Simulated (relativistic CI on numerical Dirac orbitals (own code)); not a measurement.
**Line list: Forbidden lines, Th30+**

Computed by Dirac-Coulomb-Breit CI, KLI orbitals optimised for each configuration, model QED (radiative potential, 1s self-energy scaled to tabulated hydrogen-like ionisation energies), unscaled Slater integrals (own radial code, finite nucleus).

Configuration list (outside the closed core [Kr]): 4d¹⁰4f¹⁴, 4d¹⁰4f¹³5s, 4d¹⁰4f¹²5s², 4d¹⁰4f¹³5p, 4d¹⁰4f¹²5s5p, 4d¹⁰4f¹²5p², 4d¹⁰4f¹³5d, 4d¹⁰4f¹²5s5d, 4d⁹4f¹³5s², 4d¹⁰4f¹²5p5d, 4d⁹4f¹⁴5s, 4d¹⁰4f¹³5f, 4d⁹4f¹³5s5p, 4d¹⁰4f¹³6s, 4d¹⁰4f¹²5d², 4d⁹4f¹⁴5p. Levels of other configurations are missing.

| λ vac (nm) | Lower | Upper | Type | A (s⁻¹) | log gf |
| --- | --- | --- | --- | --- | --- |
| 4.3998 | 4d¹⁰4f¹³5s ³F°2 [4] | 4d¹⁰4f¹²5s5p ³P°0 [187] | E2 | 1.60e+07 | -5.33 |
| 4.7105 | 4d¹⁰4f¹³5s ³F°3 [3] | 4d¹⁰4f¹²5s5p ³G°4 [103] | E2 | 3.01e+07 | -4.05 |
| 4.7293 | 4d¹⁰4f¹³5s ³F°2 [4] | 4d¹⁰4f¹²5s5p ³P°0 [117] | E2 | 5.64e+05 | -6.72 |
| 5.5076 | 4d¹⁰4f¹³5s ³F°2 [4] | 4d¹⁰4f¹²5s5p ³P°0 [81] | E2 | 6.25e+06 | -5.55 |
| 12.259 | 4d¹⁰4f¹³5p ³F2 [9] | 4d¹⁰4f¹²5s² ¹S0 [30] | E2 | 9.88e+02 | -8.65 |
| 13.125 | 4d¹⁰4f¹³5p ³D3 [6] | 4d¹⁰4f¹²5s² ³P1 [27] | E2 | 5.39e+02 | -8.38 |
| 13.494 | 4d¹⁰4f¹³5p ³G4 [7] | 4d¹⁰4f¹²5s² ¹I6 [26] | E2 | 4.47e+02 | -7.80 |
| 15.758 | 4d¹⁰4f¹³5p ³F2 [9] | 4d¹⁰4f¹²5s² ³P0 [24] | E2 | 7.23e+01 | -9.57 |
| 16.774 | 4d¹⁰4f¹³5p ³G4 [7] | 4d¹⁰4f¹²5s² ³H6 [15] | E2 | 3.95e+00 | -9.66 |
| 18.129 | 4d¹⁰4f¹²5s5p ³F°2 [39] | 4d¹⁰4f¹²5s5p ³P°0 [117] | E2 | 1.05e+05 | -6.29 |
| 19.226 | 4d¹⁰4f¹²5s5p ⁵G°6 [31] | 4d¹⁰4f¹²5s5p ⁵I°8 [99] | E2 | 1.30e+05 | -4.91 |
| 19.280 | 4d¹⁰4f¹²5s5p ³K°6 [57] | 4d¹⁰4f¹²5s5p ³K°8 [141] | E2 | 7.59e+04 | -5.14 |
| 19.316 | 4d¹⁰4f¹²5s5p ³D°1 [41] | 4d¹⁰4f¹²5s5p ³P°0 [117] | M1 | 1.22e+06 | -5.17 |
| 19.416 | 4d¹⁰4f¹²5s5p ³D°1 [75] | 4d¹⁰4f¹²5s5p ³P°0 [187] | M1 | 1.20e+06 | -5.17 |
| 19.511 | 4d¹⁰4f¹²5s5p ³F°2 [44] | 4d¹⁰4f¹²5s5p ³P°0 [117] | E2 | 1.46e+05 | -6.08 |
| 20.600 | 4d¹⁰4f¹²5s5p ³H°6 [64] | 4d¹⁰4f¹²5s5p ³K°8 [141] | E2 | 7.10e+04 | -5.11 |
| 20.796 | 4d¹⁰4f¹²5s5p ³I°7 [33] | 4d¹⁰4f¹²5s5p ⁵I°8 [99] | E2 | 4.09e+04 | -5.35 |
| 20.796 | 4d¹⁰4f¹²5s5p ³I°7 [33] | 4d¹⁰4f¹²5s5p ⁵I°8 [99] | M1 | 1.14e+06 | -3.90 |
| 20.805 | 4d¹⁰4f¹²5s5p ³K°7 [65] | 4d¹⁰4f¹²5s5p ³K°8 [141] | E2 | 3.74e+04 | -5.38 |
| 20.805 | 4d¹⁰4f¹²5s5p ³K°7 [65] | 4d¹⁰4f¹²5s5p ³K°8 [141] | M1 | 1.16e+06 | -3.89 |
| 20.832 | 4d¹⁰4f¹²5s5p ³I°6 [34] | 4d¹⁰4f¹²5s5p ⁵I°8 [99] | E2 | 3.02e+04 | -5.48 |
| 69.015 | 4d¹⁰4f¹²5s² ³H6 [15] | 4d¹⁰4f¹²5s² ¹I6 [26] | M1 | 3.55e+03 | -5.48 |
| 69.369 | 4d¹⁰4f¹²5s² ³P1 [27] | 4d¹⁰4f¹²5s² ¹S0 [30] | M1 | 4.32e+04 | -5.51 |
| 95.479 | 4d¹⁰4f¹²5s² ¹D2 [20] | 4d¹⁰4f¹²5s² ³P1 [27] | M1 | 4.88e+03 | -5.70 |
| 114.63 | 4d¹⁰4f¹²5s² ³H5 [21] | 4d¹⁰4f¹²5s² ³H4 [28] | M1 | 1.37e+04 | -4.61 |
| 117.09 | 4d¹⁰4f¹³5s ³F°4 [2] | 4d¹⁰4f¹³5s ¹F°3 [5] | M1 | 7.89e+03 | -4.94 |
| 127.13 | 4d¹⁰4f¹³5s ³F°3 [3] | 4d¹⁰4f¹³5s ¹F°3 [5] | M1 | 2.72e+02 | -6.34 |
| 132.78 | 4d¹⁰4f¹²5s² ³H6 [15] | 4d¹⁰4f¹²5s² ³H5 [21] | M1 | 1.09e+04 | -4.50 |
| 137.80 | 4d¹⁰4f¹³5s ³F°3 [3] | 4d¹⁰4f¹³5s ³F°2 [4] | M1 | 6.98e+03 | -5.00 |
| 143.72 | 4d¹⁰4f¹²5s² ³H5 [21] | 4d¹⁰4f¹²5s² ¹I6 [26] | M1 | 2.97e+02 | -5.92 |
| 147.63 | 4d¹⁰4f¹²5s² ¹D2 [20] | 4d¹⁰4f¹²5s² ³P0 [24] | E2 | 2.15e+00 | -9.15 |
| 270.27 | 4d¹⁰4f¹²5s² ³P0 [24] | 4d¹⁰4f¹²5s² ³P1 [27] | M1 | 6.63e+02 | -5.66 |
| 364.88 | 4d¹⁰4f¹²5s² ³P2 [25] | 4d¹⁰4f¹²5s² ³P1 [27] | M1 | 2.63e+02 | -5.80 |
| 1482.1 | 4d¹⁰4f¹³5s ³F°4 [2] | 4d¹⁰4f¹³5s ³F°3 [3] | M1 | 4.08e+00 | -6.03 |

Terms are leading LS components. Brackets give the number of a level in order of energy, since labels repeat. The list gives strong lines, with weight on those to low levels, among the lowest 200 of 1948 levels, so that lines to higher ones, which can be the strongest, are missing. Levels whose partners in the same complex of configurations lie outside the list can be far off, and so can their lines. Rates are taken at the computed energies, electric ones in the length gauge.

At this charge energies of transitions that change n are usually good to better than 1 %, and those within a shell (Δn = 0) to a few per cent.

LS names give the leading component of a level, which can be under half, so a name can repeat, a term be missing and a line seem to break the LS rules.

Cost: the calculation behind this took 2 s on one thread (processor not recorded).
